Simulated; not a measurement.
The meitnerium anion Mt0.5-, 109.5 electrons, occupied as [Rn] 5f14 7s2 6d(up 3.75, down 3.75) (fractional occupations, a model configuration).

Calculated with a radial shooting solver on a logarithmic mesh with Libxc functionals: scalar-relativistic Kohn-Sham, SCAN, spin-polarised, spherical densities, finite nucleus; meta-GGA in the generalised Kohn-Sham scheme; Fermi nuclear charge, rms radius 6.02 fm (estimated from 0.836 A^(1/3) + 0.57 fm).

Energy parts (hartree):
| part | energy |
|---|---|
| total | -43595.9396 |
| kinetic | 56392.6086 |
| electron-nucleus | -115033.4296 |
| Hartree | 15693.7983 |
| exchange-correlation | -648.9169 |

Orbitals (lengths in bohr, moments of r in powers of bohr):
| orbital | occ. | eigenvalue (hartree) | <r^4> |
|---|---|---|---|
| 1s | 2 | -6564.833 | 7.407e-08 |
| 2s | 2 | -1319.987 | 9.178e-06 |
| 2p | 6 | -1010.729 | 0.00001057 |
| 3s | 2 | -351.4390 | 0.0003251 |
| 3p | 6 | -268.3849 | 0.0004640 |
| 3d | 10 | -214.7951 | 0.0003725 |
| 4s | 2 | -98.85631 | 0.006108 |
| 4p | 6 | -71.90746 | 0.009608 |
| 4d | 10 | -51.40676 | 0.01174 |
| 4f | 14 | -31.98254 | 0.01095 |
| 5s | 2 | -24.65214 | 0.09138 |
| 5p | 6 | -15.81018 | 0.1620 |
| 5d | 10 | -8.43741 | 0.2852 |
| 5f | 14 | -1.68268 | 0.8661 |
| 6s | 2 | -3.91689 | 1.784 |
| 6p | 6 | -1.69392 | 4.811 |
| 6d | 7.5 | -0.07335 | 55.04 |
| 7s | 2 | -0.17539 | 129.3 |

The highest occupied level is 6d at -1.996 eV. The electron density at the nucleus is 3.073e+07 e/bohr^3 (large components only). Summed over all electrons, <r^2> = 88.75 bohr^2, which gives a Langevin (diamagnetic) susceptibility term of -70.3 x 10^-6 cm^3/mol.

Run time: the calculation behind this took 0.45 s on one thread (processor not recorded).
